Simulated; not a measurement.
The same path of ClF3HOTa + H2 (9 atoms, charge 0, multiplicity 1) was run twice with different band settings. Lost on the way: H8–H9. Made: Ta1–H8, O2–H9.

Theory: RKS PBE-D4/def2-SVP.

Relaxed end points:

```xyz
9
Properties=species:S:1:pos:R:3
Ta -0.086 -0.387 -0.087
O 1.780 -0.616 -0.220
H 2.497 -0.404 0.405
F 0.082 0.143 1.739
Cl -0.469 -0.978 -2.326
F -0.840 1.311 -0.393
F -1.057 -1.881 0.507
H 1.433 2.675 -0.712
H 2.141 2.385 -0.790
```

```xyz
9
Properties=species:S:1:pos:R:3
Ta -0.215 0.312 -0.226
O 2.067 -0.011 -0.256
H 2.373 -0.743 0.318
F 0.109 1.113 1.469
Cl -0.347 -0.248 -2.492
F -2.025 0.782 -0.122
F 0.199 -1.449 0.398
H 0.660 1.738 -0.829
H 2.659 0.755 -0.136
```

Common settings: movable images 9; climbing image yes; optimiser quadratic models (default); start path through a guess of the saddle point; force threshold 0.05 eV/Å; iteration limit 60; end points relaxed.

| run | spring |
| --- | --- |
| 1 | 5.0 eV/Å² |
| 2 | 20.0 eV/Å² |

**Question.** What does each run give, and how far can it be trusted?

**Answer.** Run 1: converged after 15 iterations, highest image 1.149 eV above the first end. A vibrational analysis at the climbing image gives one clearly imaginary mode, 1021i cm⁻¹: a first-order saddle point.
Run 2: converged after 21 iterations, highest image 1.149 eV above the first end. Another band between the same ends (9 images) ends at a top of the same energy, where a vibrational analysis finds 1 clearly imaginary mode.
The orbitals stay closed-shell, which can raise the energy where a bond breaks towards radicals; this wasn't checked here.

Wall times: PBE-D4/def2-SVP relaxation (2 runs, 9 atoms), 25 to 26 s each; PBE-D4/def2-SVP vibrational analysis, 64 s; PBE-D4/def2-SVP path search (2 runs, 9 atoms), 4 to 5.3 min each. They ran on 4 threads of Arm Neoverse V1. Launch command: `dft run input.yaml --threads 4 --pin off --max-ram 5120MiB --backend cpu --events-out ev --progress --plain --runs-dir out`. This isn't a like-for-like benchmark. The hosts were shared, and the program was a development build.
